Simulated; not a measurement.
The numbers below are computed, except where a source is named.
Ionisation ladder of indium, from In XXIII to In XLIV. Each ion is in the ground configuration listed by NIST, and IE = E(next ion) - E(this ion). Code: a radial shooting solver on a logarithmic mesh with Libxc functionals. Model: non-relativistic Kohn-Sham, LDA (Slater exchange, Perdew-Wang correlation), spin-unpolarised, spherical densities, point nucleus; relativity is left out, which matters for an element this heavy.

| species | configuration | E (hartree) | IE, Delta-SCF (eV) | -e(HOMO) (eV) | HOMO | IE, NIST (eV) | kind | error (eV) |
|---|---|---|---|---|---|---|---|---|
| In XXIII | [Ar] 3d9 | -5509.47938 | 1120.5 | 1085.3 | 3d | 1109 | theory | +11.5 |
| In XXIV | [Ar] 3d8 | -5468.30276 | 1191.9 | 1155.9 | 3d | 1181 | theory | +10.9 |
| In XXV | [Ar] 3d7 | -5424.50172 | 1264.8 | 1228.1 | 3d | 1255 | theory | +9.8 |
| In XXVI | [Ar] 3d6 | -5378.01937 | 1339.3 | 1301.8 | 3d | 1328 | theory | +11.3 |
| In XXVII | [Ar] 3d5 | -5328.79962 | 1415.3 | 1377.1 | 3d | 1413 | theory | +2.3 |
| In XXVIII | [Ar] 3d4 | -5276.78724 | 1492.8 | 1453.8 | 3d | 1496 | theory | -3.2 |
| In XXIX | [Ar] 3d3 | -5221.92792 | 1571.7 | 1532.0 | 3d | 1575 | theory | -3.3 |
| In XXX | [Ar] 3d2 | -5164.16836 | 1652.1 | 1611.7 | 3d | 1659 | theory | -6.9 |
| In XXXI | [Ar] 3d1 | -5103.45640 | 1733.8 | 1692.7 | 3d | 1738 | theory | -4.2 |
| In XXXII | [Ar] | -5039.74125 | 1956.4 | 1919.9 | 3p | 1961 | semi-emp. | -4.6 |
| In XXXIII | [Ne] 3s2 3p5 | -4967.84379 | 2030.0 | 1993.1 | 3p | 2029 | semi-emp. | +1.5 |
| In XXXIV | [Ne] 3s2 3p4 | -4893.24421 | 2104.1 | 2066.9 | 3p | 2111 | semi-emp. | -6.9 |
| In XXXV | [Ne] 3s2 3p3 | -4815.91963 | 2178.8 | 2141.4 | 3p | 2207 | semi-emp. | -28.2 |
| In XXXVI | [Ne] 3s2 3p2 | -4735.85026 | 2253.9 | 2216.3 | 3p | 2317 | semi-emp. | -63.1 |
| In XXXVII | [Ne] 3s2 3p1 | -4653.02101 | 2329.2 | 2291.5 | 3p | 2373 | semi-emp. | -43.8 |
| In XXXVIII | [Ne] 3s2 | -4567.42494 | 2481.0 | 2445.8 | 3s | 2555 | semi-emp. | -74.0 |
| In XXXIX | [Ne] 3s1 | -4476.24849 | 2548.9 | 2515.9 | 3s | 2628.8 | semi-emp. | -79.8 |
| In XL | [Ne] | -4382.57679 | 6104.3 | 6000.9 | 2p | 6126 | semi-emp. | -21.7 |
| In XLI | [He] 2s2 2p5 | -4158.24830 | 6312.4 | 6208.0 | 2p | 6331 | semi-emp. | -18.6 |
| In XLII | [He] 2s2 2p4 | -3926.27193 | 6522.4 | 6417.1 | 2p | 6554 | semi-emp. | -31.6 |
| In XLIII | [He] 2s2 2p3 | -3686.57686 | 6734.1 | 6628.0 | 2p | 6770 | semi-emp. | -35.9 |
| In XLIV | [He] 2s2 2p2 | -3439.10429 | 6946.8 | 6840.3 | 2p | 7196 | semi-emp. | -249.2 |

Reference values: NIST Atomic Spectra Database (exp. = measured, semi-emp. = semi-empirical, theory = theoretical value adopted there). Errors are taken from the NIST values before rounding. The ionisation energy per charge of the ion left behind rises most, in proportion, at In XL ([Ne]), from 65.357 to 152.61 eV. Against the entries that are not theoretical the mean signed error is -1.3 % and the largest -3.5 %. Relativity is left out here, which matters for elements this heavy. Spin polarisation and multiplet splitting are left out, so open shells lie too high by an amount that depends on their filling.

Beside tabulated values, note that spin-unpolarised runs miss the spin-polarisation part of the exchange energy of open shells.

Timing: 23 timed runs behind this took 0.03 to 0.06 s of wall time each (median 0.04 s), on one thread (processor not recorded).
